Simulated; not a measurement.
**One elementary step**

Start structure (AlN2H5O, closed shell), relaxed at PBE0-D4/def2-TZVP:

```xyz
9
angstrom
Al -0.0557 0.1647 -0.2031
N 1.4296 0.8002 0.5022
N -0.8424 -1.2757 0.4552
H -0.5079 -1.8039 1.2436
O -0.6825 1.0061 -1.5378
H 1.9212 0.4147 1.2897
H 1.9040 1.6171 0.1560
H -1.6877 -1.6884 0.0990
H -1.4784 0.7652 -2.0048
```

The step: AlN₂H₅O ([NH2][Al]([NH2])[OH]) → AlNH₂O ([NH][Al][OH]) + NH₃ (still joined by a long Al–N bond); bonds formed: N2–H4; bonds broken: N3–H4; bonds weakened to dative contacts: Al1–N2. Computed with an electronic-structure code (basis: def2-TZVPP and def2-QZVPP); correlated methods freeze the cores. Extrapolation: Hartree–Fock as exp(−7.88 √X), correlation as X^−2.97. Energies below are by CCSD(T) at an estimated basis limit (MP2 extrapolated from triple and quadruple zeta, plus CCSD(T) − MP2 in triple zeta).

Task: What are the electronic barrier and the energy of the step, from the start structure to the end structure? (An estimate is asked for; the value comes from the calculation.)

Result: Computed: Barrier 247.2 kJ/mol; step energy 217.6 kJ/mol (uphill); reverse barrier, their difference, 29.6 kJ/mol. Barrier and step energy count from the start structure, the reverse barrier from the end structure.

The saddle point: One imaginary mode of 1087i cm⁻¹.
```csv
pair,start (Å),saddle (Å),end (Å)
N2–H4,3.33,1.20,1.02
Al1–N2,1.76,1.93,1.99
N3–H4,1.01,1.49,2.36
```

Zero-point energy (harmonic, PBE0-D4): ZPE is 169.2 kJ/mol at the start and 163.5 kJ/mol at the saddle, so the barrier goes from 247.2 to 241.5 kJ/mol.

First-order rate constant out of the start structure at 898 K by transition-state theory, with harmonic vibrational free energies alone and no tunnelling: ΔA‡ = 265.4 kJ/mol, so k = (kB T/h) exp(−ΔA‡/kB T) ≈ 10^-2 s⁻¹ (an order of magnitude at best: rotation, the number of equivalent paths and anharmonicity are left out).

T1 diagnostic: at most 0.018.

Labels in which every atom is bracketed show which atoms are joined, not bond orders.

For scale, one of the runs: CCSD(T)/def2-TZVPP, 205 basis functions, launched by `dft run in.yaml --threads 4 --pin off --events-out ev --progress --plain --max-ram 9574MiB`. The run took 17 s on 4 CPU threads of an AMD EPYC 9R45 (shared host), with 2.7 GiB of host memory at its peak.
